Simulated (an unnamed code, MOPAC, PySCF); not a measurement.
Noncovalent pair: HF (SMILES F) (first 2 atoms) with H4OSi (SMILES O[SiH3]); geometry from B3LYP-D3(BJ)/def2-TZVP, rigid monomers moved along the line of their centres of mass till H2···O3 is 3.02 Å.
(charge 0, multiplicity 1):
| atom | x (Å) | y (Å) | z (Å) |
|---|---|---|---|
| F | 1.0115 | -1.0279 | 0.1895 |
| H | 0.8410 | -0.8343 | 1.0964 |
| O | -0.0061 | 0.0168 | 3.8666 |
| Si | -1.2093 | 1.0399 | 4.4141 |
| H | 0.5467 | -0.4403 | 4.5063 |
| H | -2.1802 | 0.2918 | 5.2434 |
| H | -1.8457 | 1.5641 | 3.1945 |
| H | -0.6231 | 2.1321 | 5.2225 |

```json
[
 {"level": "AM1", "interaction energy (kcal/mol)": "-1.79", "minus MP2/CBS(aug-cc-pV(D+d)Z, aug-cc-pV(T+d)Z) + ΔCCSD(T)/aug-cc-pV(D+d)Z": "0.65", "cost": "-"},
 {"level": "PM3", "interaction energy (kcal/mol)": "-1.53", "minus MP2/CBS(aug-cc-pV(D+d)Z, aug-cc-pV(T+d)Z) + ΔCCSD(T)/aug-cc-pV(D+d)Z": "0.91", "cost": "-"},
 {"level": "PM6", "interaction energy (kcal/mol)": "-1.19", "minus MP2/CBS(aug-cc-pV(D+d)Z, aug-cc-pV(T+d)Z) + ΔCCSD(T)/aug-cc-pV(D+d)Z": "1.25", "cost": "-"},
 {"level": "PM7", "interaction energy (kcal/mol)": "-1.99", "minus MP2/CBS(aug-cc-pV(D+d)Z, aug-cc-pV(T+d)Z) + ΔCCSD(T)/aug-cc-pV(D+d)Z": "0.45", "cost": "-"},
 {"level": "HF/STO-3G (no counterpoise)", "interaction energy (kcal/mol)": "-1.43", "minus MP2/CBS(aug-cc-pV(D+d)Z, aug-cc-pV(T+d)Z) + ΔCCSD(T)/aug-cc-pV(D+d)Z": "1.01", "cost": "-"},
 {"level": "HF/3-21G (no counterpoise)", "interaction energy (kcal/mol)": "-3.74", "minus MP2/CBS(aug-cc-pV(D+d)Z, aug-cc-pV(T+d)Z) + ΔCCSD(T)/aug-cc-pV(D+d)Z": "-1.30", "cost": "-"},
 {"level": "HF/6-31G*", "interaction energy (kcal/mol)": "-2.79", "minus MP2/CBS(aug-cc-pV(D+d)Z, aug-cc-pV(T+d)Z) + ΔCCSD(T)/aug-cc-pV(D+d)Z": "-0.35", "cost": "-"},
 {"level": "HF/aug-cc-pV(D+d)Z", "interaction energy (kcal/mol)": "-2.47", "minus MP2/CBS(aug-cc-pV(D+d)Z, aug-cc-pV(T+d)Z) + ΔCCSD(T)/aug-cc-pV(D+d)Z": "-0.03", "cost": "-"},
 {"level": "PBE/def2-TZVPPD", "interaction energy (kcal/mol)": "-2.28", "minus MP2/CBS(aug-cc-pV(D+d)Z, aug-cc-pV(T+d)Z) + ΔCCSD(T)/aug-cc-pV(D+d)Z": "0.16", "cost": "×1"},
 {"level": "r2SCAN/def2-TZVPPD", "interaction energy (kcal/mol)": "-2.29", "minus MP2/CBS(aug-cc-pV(D+d)Z, aug-cc-pV(T+d)Z) + ΔCCSD(T)/aug-cc-pV(D+d)Z": "0.15", "cost": "×1"},
 {"level": "r2SCAN-D4/def2-TZVPPD", "interaction energy (kcal/mol)": "-2.37", "minus MP2/CBS(aug-cc-pV(D+d)Z, aug-cc-pV(T+d)Z) + ΔCCSD(T)/aug-cc-pV(D+d)Z": "0.07", "cost": "×1"},
 {"level": "B3LYP/6-31G*", "interaction energy (kcal/mol)": "-2.40", "minus MP2/CBS(aug-cc-pV(D+d)Z, aug-cc-pV(T+d)Z) + ΔCCSD(T)/aug-cc-pV(D+d)Z": "0.04", "cost": "-"},
 {"level": "B3LYP-D3(BJ)/def2-TZVPPD", "interaction energy (kcal/mol)": "-2.49", "minus MP2/CBS(aug-cc-pV(D+d)Z, aug-cc-pV(T+d)Z) + ΔCCSD(T)/aug-cc-pV(D+d)Z": "-0.05", "cost": "×2"},
 {"level": "PBE0/def2-TZVPPD", "interaction energy (kcal/mol)": "-2.34", "minus MP2/CBS(aug-cc-pV(D+d)Z, aug-cc-pV(T+d)Z) + ΔCCSD(T)/aug-cc-pV(D+d)Z": "0.10", "cost": "×1"},
 {"level": "MP2/aug-cc-pV(D+d)Z", "interaction energy (kcal/mol)": "-2.37", "minus MP2/CBS(aug-cc-pV(D+d)Z, aug-cc-pV(T+d)Z) + ΔCCSD(T)/aug-cc-pV(D+d)Z": "0.07", "cost": "-"},
 {"level": "MP2/aug-cc-pV(T+d)Z", "interaction energy (kcal/mol)": "-2.43", "minus MP2/CBS(aug-cc-pV(D+d)Z, aug-cc-pV(T+d)Z) + ΔCCSD(T)/aug-cc-pV(D+d)Z": "0.01", "cost": "×0.8"},
 {"level": "MP2/CBS(aug-cc-pV(D+d)Z, aug-cc-pV(T+d)Z)", "interaction energy (kcal/mol)": "-2.45", "minus MP2/CBS(aug-cc-pV(D+d)Z, aug-cc-pV(T+d)Z) + ΔCCSD(T)/aug-cc-pV(D+d)Z": "0.00", "cost": "-"},
 {"level": "SCS-MP2/aug-cc-pV(T+d)Z", "interaction energy (kcal/mol)": "-2.38", "minus MP2/CBS(aug-cc-pV(D+d)Z, aug-cc-pV(T+d)Z) + ΔCCSD(T)/aug-cc-pV(D+d)Z": "0.06", "cost": "-"},
 {"level": "CCSD/aug-cc-pV(D+d)Z", "interaction energy (kcal/mol)": "-2.37", "minus MP2/CBS(aug-cc-pV(D+d)Z, aug-cc-pV(T+d)Z) + ΔCCSD(T)/aug-cc-pV(D+d)Z": "0.07", "cost": "-"},
 {"level": "MP2/CBS(aug-cc-pV(D+d)Z, aug-cc-pV(T+d)Z) + ΔCCSD(T)/aug-cc-pV(D+d)Z", "interaction energy (kcal/mol)": "-2.44", "minus MP2/CBS(aug-cc-pV(D+d)Z, aug-cc-pV(T+d)Z) + ΔCCSD(T)/aug-cc-pV(D+d)Z": "0.00", "cost": "×5"}
]
```

 The comparison column counts from a level with limits of its own.

The rows run from -3.74 (HF/3-21G (no counterpoise)) to -1.19 kcal/mol (PM6). From aug-cc-pV(D+d)Z to aug-cc-pV(T+d)Z MP2 changes by -0.06. The dispersion term adds -0.08 in r2SCAN-D4. The 3 functionals in def2-TZVPPD without D3 or D4 span 0.06, from PBE0 to PBE.

Interaction energies are E(AB) − E(A) − E(B) at the monomers' geometry in the complex; basis-set methods are counterpoise corrected. Rows marked so take none.

Cores are frozen in the correlated methods. CBS(a, b) extrapolates the correlation energy as X⁻³ and adds the Hartree–Fock energy of set b. Rows in 3-21G, 6-31G*, STO-3G carry no dispersion term and start afresh at each structure (6-31G* with six Cartesian d functions). The state reached by AM1, PM3, PM6, PM7 isn't checked; PM7 holds dispersion and hydrogen-bond terms.

Codes used: the unnamed code with Gaussian orbitals; MOPAC for AM1, PM3, PM6, PM7 (differences of heats of formation); PySCF for 3-21G rows, 6-31G* rows, STO-3G rows, the dispersion terms.

Costs are rough ratios of core time to PBE/def2-TZVPPD (about 6 s over the structures, on one shared machine); a dash marks a level with no comparable run of its own.
